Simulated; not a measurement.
Es XCIV, 6 electrons, occupied as [He] 2s2 2p2 (the NIST ground configuration). Method: scalar-relativistic Kohn-Sham, exchange-only LDA, spin-polarised, spherical densities, point nucleus; open shells are filled with parallel spins first (spin-orbit coupling, left out, can overturn this in heavy ions); computed with a radial shooting solver on a logarithmic mesh with Libxc functionals. Some entries of the table are withheld. Estimate them.

orbital,occ.,eigenvalue (hartree),<r> (bohr),<1/r> (bohr^-1)
1s up,1,-5579.532,0.01214,142.1
1s down,1,-5577.278,0.01214,142.1
2s up,1,-1396.850,0.04976,34.46
2s down,1,-1392.956,0.04980,34.41
2p up,2,-1208.747,0.04696,27.40
2p down,0,-1204.452,0.04703,27.37
3s up,0,-582.5368,0.1194,(1)
3s down,0,-581.2849,0.1196,(2)
3p up,0,-527.5271,0.1212,(3)
3p down,0,-526.2382,0.1214,(4)

Answer. 
(1) 3s up <1/r> (bohr^-1): 13.87
(2) 3s down <1/r> (bohr^-1): 13.84
(3) 3p up <1/r> (bohr^-1): 11.86
(4) 3p down <1/r> (bohr^-1): 11.83

Timing: the calculation behind this took 0.09 s of wall time on one thread (processor not recorded).
